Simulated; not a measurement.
The gradient vanishes at this geometry of Mo(O)2(OH) (point group Cs).

```xyz
5

Mo     0.1768    -0.3651    -0.5406
O      1.7604     0.1071    -0.8395
O     -0.8436     0.1884    -1.7542
O     -0.4366    -0.2645     1.2109
H     -0.6572     0.3342     1.9233
```
Charge 0, spin multiplicity 2.

**Question.** Is this stationary point a minimum or a saddle point for PBE0/def2-TZVP with def2 ECPs, unrestricted? Give the evidence from the Hessian.

**Answer.** First-order saddle, 242i cm⁻¹. Harmonic wavenumbers (cm⁻¹): 242i, 160, 228, 344, 512, 764, 1018, 1057, 3946. The lowest imaginary mode moves mainly H5. Stepping along it and relaxing lowers the energy by 2.54 kJ/mol: the bonds are kept, in a shape that is pyramidal, angles summing to 348° (that point against this one: sorted bond angles differing by up to 13°; H–O–Mo–O torsions 3/137° against 67/69°), and the point group is then C1 (minimum). At the final point <S²> = 0.76. Spin–orbit coupling is left out, which matters for heavy atoms. The multiplicity was held at 2; other spin states were not compared, and one may lie lower.
